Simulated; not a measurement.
One change: `F/C(Cl)=C\C(F)F` becomes `C=C(F)Cl`.

PBE0-D4/def2-TZVP geometries, multiplicity 1. Each molecule was computed in one conformer, which needn't be the lowest.

```
                                        property  `F/C(Cl)=C\C(F)F`
             HOMO energy (B3LYP/def2-TZVPP) / eV              -7.94
           LUMO energy (ωB97M-V/def2-TZVPP) / eV               1.42
           HOMO energy (ωB97M-V/def2-TZVPP) / eV             -10.37
             HOMO–LUMO gap (PBE/def2-TZVPP) / eV               5.12
               HOMO energy (PBE/def2-TZVPP) / eV              -6.88
size of the dipole moment (B3LYP/def2-TZVPP) / D               1.46
```

Task: Give the same properties after the change, and the shifts. (Estimate.)

Result: the program gave:
| property | `C=C(F)Cl` | shift |
| --- | --- | --- |
| HOMO energy (B3LYP/def2-TZVPP) / eV | -7.43 | 0.51 |
| LUMO energy (ωB97M-V/def2-TZVPP) / eV | 2.09 | 0.67 |
| HOMO energy (ωB97M-V/def2-TZVPP) / eV | -9.87 | 0.50 |
| HOMO–LUMO gap (PBE/def2-TZVPP) / eV | 5.32 | 0.20 |
| HOMO energy (PBE/def2-TZVPP) / eV | -6.42 | 0.46 |
| size of the dipole moment (B3LYP/def2-TZVPP) / D | 1.22 | -0.24 |

With PBE0 the HOMO rises by 0.51 eV and the LUMO rises by 0.69 eV, so the gap widens by about 0.18 eV. PBE moves the HOMO by 0.46 eV and ωB97M-V by 0.50 eV. The zero-point energy changes by -36.5 kJ/mol with -9 modes. Dipoles are sizes alone; their direction can turn.

B3LYP here is the variant with VWN-RPA as its local correlation; programs differ in this.

Positive LUMOs are unbound, so they and the gaps depend on the basis.

Wall times of runs on species here (6 to 9 atoms): PBE0-D4/def2-TZVPP single point (2 runs), 3.2 to 3.7 s each; B97M-V/def2-TZVPP single point (2 runs), 7 to 10 s each; wB97M-V/def2-TZVPP single point (2 runs), 12 to 13 s each; PBE0-D4/def2-TZVP relaxation (2 runs), 24 to 31 s each; PBE0-D4/def2-TZVP vibrational analysis (2 runs), 73 s to 2.5 min each. They ran on 2 to 4 threads (processor not recorded). The program was a development build.
